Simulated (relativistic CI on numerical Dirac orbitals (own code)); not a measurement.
Forbidden lines of Ds60+

These numbers are calculated, not measured: Dirac-Coulomb-Breit CI, KLI orbitals optimised for each configuration, QED by a radiative potential, unscaled Slater integrals (own radial code, finite nucleus).

Configurations in the expansion (outside the closed core [Ar] 3d10): 4s2 4p6 4d10 4f4, 4s2 4p6 4d10 4f3 5s, 4s2 4p5 4d10 4f5, 4s2 4p6 4d10 4f2 5s2, 4s 4p6 4d10 4f5, 4s2 4p6 4d10 4f2 5s 5p, 4s2 4p6 4d10 4f3 5d, 4s2 4p6 4d9 4f3 5s2, 4s2 4p6 4d10 4f2 5p2, 4s2 4p6 4d10 4f3 6s. Levels of other configurations are missing.

```
λ vac (Å)                       Lower                       Upper  Type   A (s⁻¹)  E lower (cm⁻¹)  E upper (cm⁻¹)
   188.95   4s2 4p6 4d10 4f4 3H_4 [1]  4s2 4p6 4d10 4f4 3H_5 [19]    M1  2.67e+04               0          529249
   252.27   4s2 4p6 4d10 4f4 3H_4 [1]  4s2 4p6 4d10 4f4 3I_5 [14]    M1  4.60e+04               0          396397
   274.11   4s2 4p6 4d10 4f4 5I_5 [4]  4s2 4p6 4d10 4f4 3H_4 [25]    M1  2.22e+05          279355          644171
   289.29   4s2 4p6 4d10 4f4 3H_4 [1]  4s2 4p6 4d10 4f4 3G_3 [10]    M1  2.13e+05               0          345674
   300.91   4s2 4p6 4d10 4f4 5I_4 [5]  4s2 4p6 4d10 4f4 5I_5 [26]    M1  6.24e+05          313081          645401
   302.03   4s2 4p6 4d10 4f4 5I_4 [5]  4s2 4p6 4d10 4f4 3H_4 [25]    M1  7.69e+05          313081          644171
   319.38   4s2 4p6 4d10 4f4 3F_2 [2]  4s2 4p6 4d10 4f4 3P_2 [13]    M1  1.15e+05           61075          374182
   319.41   4s2 4p6 4d10 4f4 3H_4 [1]   4s2 4p6 4d10 4f4 5I_4 [5]    M1  5.63e+05               0          313081
   321.22   4s2 4p6 4d10 4f4 5I_5 [4]  4s2 4p6 4d10 4f4 5I_6 [22]    M1  1.20e+06          279355          590665
   335.01  4s2 4p6 4d10 4f4 3G_3 [10]  4s2 4p6 4d10 4f4 3H_4 [25]    M1  2.95e+05          345674          644171
   335.20   4s2 4p6 4d10 4f4 3F_2 [2]  4s2 4p6 4d10 4f4 5G_3 [12]    M1  7.07e+05           61075          359406
   340.49   4s2 4p6 4d10 4f4 3L_7 [8]  4s2 4p6 4d10 4f4 3M_8 [24]    M1  2.01e+05          340701          634392
   345.62   4s2 4p6 4d10 4f4 3F_2 [2]  4s2 4p6 4d10 4f4 5G_2 [11]    M1  3.16e+05           61075          350414
   345.72   4s2 4p6 4d10 4f4 3M_8 [9]  4s2 4p6 4d10 4f4 3M_8 [24]    M1  4.31e+05          345136          634392
   347.43   4s2 4p6 4d10 4f4 3K_6 [7]  4s2 4p6 4d10 4f4 5I_7 [23]    M1  4.19e+05          334204          622031
   355.45   4s2 4p6 4d10 4f4 3L_7 [8]  4s2 4p6 4d10 4f4 5I_7 [23]    M1  2.73e+05          340701          622031
   357.97   4s2 4p6 4d10 4f4 3H_4 [1]   4s2 4p6 4d10 4f4 5I_5 [4]    M1  7.30e+05               0          279355
   372.49   4s2 4p6 4d10 4f4 3F_2 [2]   4s2 4p6 4d10 4f4 5F_1 [6]    M1  3.55e+05           61075          329541
   373.67   4s2 4p6 4d10 4f4 3P_0 [3]  4s2 4p6 4d10 4f4 5D_1 [16]    M1  4.64e+05          196967          464586
   389.92   4s2 4p6 4d10 4f4 3K_6 [7]  4s2 4p6 4d10 4f4 5I_6 [22]    M1  1.13e+05          334204          590665
```

Terms are leading LS components. Brackets give the number of a level in order of energy, since labels repeat. The list gives strong lines, with weight on those to low levels, among the lowest 200 of 2929 levels, so that lines to higher ones, which can be the strongest, are missing. Levels whose partners in the same complex of configurations lie outside the list can be far off, and so can their lines. Rates are taken at the computed energies, electric ones in the length gauge.

At this charge energies of transitions that change n are usually good to better than 1 %, and those within a shell (Δn = 0) to a few per cent.

LS names give the leading component of a level, which can be under half, so a name can repeat, a term be missing and a line seem to break the LS rules.

Timing: the calculation behind this needed 1.4 s of wall time on one thread (processor not recorded).
